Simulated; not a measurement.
Reactions of C₃H₄ClFSi (`C#C[Si](C)(F)Cl`).

Calculated with an electronic-structure code (gas phase, PBE0-D4/def2-TZVP geometries, no zero-point term in ΔE). CBS: MP2 limit from def2 TZ/QZ plus the TZ coupled-cluster correction, frozen cores. This one scheme is used for every species. Elements past krypton have def2 core potentials. For Sn outer-core shells are correlated without core-valence functions, which leaves a few kJ/mol of doubt a bond. Each species was taken in one conformer, which may not be the lowest.

Task: Order these by ΔE at CCSD(T)/CBS, lowest first. (An estimate is asked.)
A. `C#C[Si](C)(F)Cl` + `CCO` → `C#COCC` + `C[SiH](F)Cl`
B. `C#C[Si](C)(F)Cl` + H₂ → `C[SiH](F)Cl` + `C#C`
C. `C#C[Si](C)(F)Cl` → `C#CF` + `C[Si]Cl`
D. `C#C[Si](C)(F)Cl` + HCl → `C#C[Si](C)(Cl)Cl` + H–F
E. `C#C[Si](C)(F)Cl` + `C[CH2][SnH3]` → `C#C[CH](C)[SnH3]` + `C[SiH](F)Cl`
F. `C#C[Si](C)(F)Cl` + H₂O → `C[Si](O)(F)Cl` + `C#C`
G. `C#C[Si](C)(F)Cl` + HCl → `C#C[Si](F)(Cl)Cl` + CH₄
H. `C#C[Si](C)(F)Cl` + CH₄ → `C#C[Si](C)(C)Cl` + H–F

Result: G (-20.9 kcal/mol), F (-18.0 kcal/mol), B (+5.4 kcal/mol), D (+10.4 kcal/mol), E (+12.7 kcal/mol), A (+29.7 kcal/mol), H (+33.6 kcal/mol), C (+125.5 kcal/mol).

Largest T1 diagnostic: 0.013, for `C#CF`.

Wall times of runs on species here: PBE0-D4/def2-TZVP vibrational analysis (15 runs), 0.15 s to 3.4 min each. They ran on 2 to 4 threads of various AMD EPYC and Arm Neoverse processors (where recorded). Some shared hosts; development build.
